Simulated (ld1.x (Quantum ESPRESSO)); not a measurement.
## iron: TM pseudisation with PBEsol, scalar-relativistic reference atom.

| Item | Value |
| --- | --- |
| Element | Fe (Z = 26) |
| Generator | ld1.x (Quantum ESPRESSO) 7.5 |
| Type | norm-conserving Troullier–Martins (Kleinman–Bylander form) |
| Functional | PBEsol |
| Relativity | scalar-relativistic |
| Frozen core | [Ar] |
| Valence charge | 8 |
| Reference configuration | 3d6 4s2 4p0 |
| Partial waves | 4s (bound): rc 1.90 bohr; 3d (bound): rc 1.00 bohr; 4p (bound, empty): rc 2.70 bohr |
| Local potential | the p channel |
| Core correction | a·sin(br)/r model core inside 0.95 bohr |

All-electron outer shells of the reference configuration (PBEsol, scalar-relativistic, ld1.x):

```tsv
shell	level (eV)	outermost node (bohr)	outermost maximum (bohr)
3s	-93.77	0.33	0.70
3p	-59.92	0.30	0.72
3d	-7.53	–	0.71
4s	-5.31	1.00	2.41
4p	-1.30	1.10	3.29
```

What the tests gave:

```json
{
 "Cutoffs needed": "200 Ry and 300 Ry (the cutoffs (Ry, on a coarse ladder) from which the occupation-weighted sum of valence levels, in a spherical-Bessel basis at the reference potential, stays within 10 and 1 mRy of its value at 400 Ry)",
 "Ghost test": "ghost state, extra bound levels that the all-electron valence spectrum of the same l lacks: s at -19.4 eV; a true bound ghost makes a file unfit for plane-wave use (spherical-Bessel basis up to 400 Ry, 20 bohr box)",
 "Largest excitation error": "-928 meV (all-electron minus pseudo) for 3d5 4s2 4p0, out of 7 test configurations"
}
```

Generation and tests took about 1.3 s on one core of a shared server CPU.
